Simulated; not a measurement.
Reactions of CH4BFO (`BOCF`).

Gas-phase electronic energies from the program, PBE0-D4/def2-TZVP geometries. CCSD(T)/CBS is the MP2 limit (def2-TZVPP, def2-QZVPP) plus CCSD(T) − MP2 in def2-TZVPP, frozen cores. This one scheme is used for every species. Functionals use def2-TZVPP. def2 core potentials past Kr. For Ga, Sn outer-core shells are correlated without core-valence functions, which leaves a few kJ/mol of doubt a bond. Scalar relativity is left out up to krypton. One conformer a species, not always the lowest.

```json
{"reaction": "`BOCF` + `O[SiH2]S[SiH3]` → `BO[SiH2]S[SiH3]` + `OCF`", "CCSD/CBS(def2) (eV)": "0.00", "PBE0-D4 (eV)": "-0.01", "r2SCAN-D4 (eV)": "0.01", "ωB97M-V (eV)": "0.00"}
{"reaction": "`BOCF` + `[SH][GaH][Cl]` → `B[S][GaH][Cl]` + `OCF`", "CCSD/CBS(def2) (eV)": "0.52", "PBE0-D4 (eV)": "0.44", "r2SCAN-D4 (eV)": "0.48", "ωB97M-V (eV)": "0.54"}
{"reaction": "`BOCF` + `C=CC` → `B/C=C/C` + `OCF`", "CCSD/CBS(def2) (eV)": "1.07", "PBE0-D4 (eV)": "0.99", "r2SCAN-D4 (eV)": "1.02", "ωB97M-V (eV)": "1.06"}
{"reaction": "`BOCF` + `COC(O)S` → `BSC(O)OC` + `OCF`", "CCSD/CBS(def2) (eV)": "0.30", "PBE0-D4 (eV)": "0.15", "r2SCAN-D4 (eV)": "0.16", "ωB97M-V (eV)": "0.28"}
{"reaction": "`BOCF` + `O[SiH3]` → `BOCO[SiH3]` + H–F", "CCSD/CBS(def2) (eV)": "-0.03", "PBE0-D4 (eV)": "0.00", "r2SCAN-D4 (eV)": "0.05", "ωB97M-V (eV)": "0.03"}
{"reaction": "`BOCF` + `[OH][GaH2]` → `B[O][GaH2]` + `OCF`", "CCSD/CBS(def2) (eV)": "0.01", "PBE0-D4 (eV)": "-0.02", "r2SCAN-D4 (eV)": "-0.01", "ωB97M-V (eV)": "-0.01"}
{"reaction": "`BOCF` + `C=CCN` → `BNCC=C` + `OCF`", "CCSD/CBS(def2) (eV)": "-0.28", "PBE0-D4 (eV)": "-0.35", "r2SCAN-D4 (eV)": "-0.33", "ωB97M-V (eV)": "-0.30"}
{"reaction": "`BOCF` + `NB(N)O` → `NB(O)NCF` + `BO`", "CCSD/CBS(def2) (eV)": "-0.23", "PBE0-D4 (eV)": "-0.27", "r2SCAN-D4 (eV)": "-0.26", "ωB97M-V (eV)": "-0.26"}
{"reaction": "`BOCF` + `[SiH3]O[SiH3]` → `FCOBO[SiH3]` + SiH₄", "CCSD/CBS(def2) (eV)": "-0.37", "PBE0-D4 (eV)": "-0.48", "r2SCAN-D4 (eV)": "-0.48", "ωB97M-V (eV)": "-0.44"}
{"reaction": "`BOCF` + `[SH][SnH2][Cl]` → `FC[S][SnH2][Cl]` + `BO`", "CCSD/CBS(def2) (eV)": "-0.08", "PBE0-D4 (eV)": "-0.10", "r2SCAN-D4 (eV)": "-0.09", "ωB97M-V (eV)": "-0.09"}
```

Q: Give the CCSD(T)/CBS values in the same order. (An estimate is asked.)

A: The calculation gave: 0.00, 0.50, 1.07, 0.25, -0.05, 0.02, -0.29, -0.25, -0.39, -0.12 eV.

Largest T1 diagnostic: 0.016, for `B[O][GaH2]`.

Wall-clock times of runs on species here (2 to 13 atoms): PBE0-D4/def2-TZVPP single point (25 runs), 0.15 to 7 s each on 2 to 4 threads, plus one NVIDIA H100 GPU for one of the runs; CCSD(T)/def2-QZVPP single point (5 runs), 0.75 to 37 s each on 2 threads, plus one NVIDIA H100 GPU for 2 of the runs; MP2/def2-QZVPP single point (20 runs), 4.3 to 39 s each on 2 to 4 threads, plus one NVIDIA H100 GPU for one of the runs; PBE0-D4/def2-TZVP vibrational analysis (20 runs), 1.2 s to 3.2 min each on 2 to 4 threads. They ran on various AMD EPYC, Arm Neoverse and Intel Xeon processors (where recorded). Some hosts and some GPUs were shared, so the times are rough. The program was a development build.
